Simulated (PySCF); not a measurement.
Computed properties of N-methylbut-3-yn-1-amine (C5H9N), SMILES C#CCCNC

N-methylbut-3-yn-1-amine (C₅H₉N), SMILES C#CCCNC. The structure is a stationary point at B3LYP-D3(BJ)/def2-SVP. The values are those of a single conformer. All values are computed for the isolated molecule unless a solvent is named; none is compared with measurement here.

**Structure.** All 39 harmonic modes at B3LYP-D3(BJ)/def2-SVP (PySCF) are real, so it is a minimum. With heavy atoms numbered as in [CH:1]#[C:2][CH2:3][CH2:4][NH:5][CH3:6], the shortest bond between them is C1–C2 at 1.211 Å and the longest C3–C4 at 1.536 Å.

**Vibrations.** The strongest infrared lines (harmonic, unscaled, degenerate partners summed) lie at 2928 cm⁻¹ (148 km/mol, H 94 %), 772 cm⁻¹ (95 km/mol, H 83 %, N 12 %), 3472 cm⁻¹ (71 km/mol, H 86 %, C 14 %). The softest mode is at 95 cm⁻¹ and the zero-point energy is 81.7 kcal/mol.

**Electronic structure.** B3LYP/def2-TZVP (PySCF) places the frontier levels at -6.39 and 0.57 eV, a gap of 6.96 eV, and gives a dipole moment of 1.21 D and a mean polarisability of 68.6 bohr³. PBE/def2-TZVP (PySCF) at the same geometry gives -5.19 and -0.03 eV, so its gap is 1.80 eV narrower. An orbital gap is neither the optical nor the fundamental gap.

**Excitations.** TDDFT-PBE0/def2-SVPD (PySCF) has S1 at 5.95 eV (208 nm, f = 0.001, dark); the most intense of the 10 singlets computed lies at 7.09 eV (f = 0.04). T1 (TDA) is at 5.28 eV. TDDFT-PBE/def2-SVPD (PySCF) puts S1 at 5.09 eV. No vertical singlet excitation falls in the visible range (under 3.1 eV).

**NMR.** GIAO shifts at PBE0/pcSseg-1 (PySCF) (non-relativistic, atoms alike by connectivity averaged): ¹³C from 25.2 to 87.1 ppm against TMS; ¹H from -0.3 to 2.8 ppm against TMS.
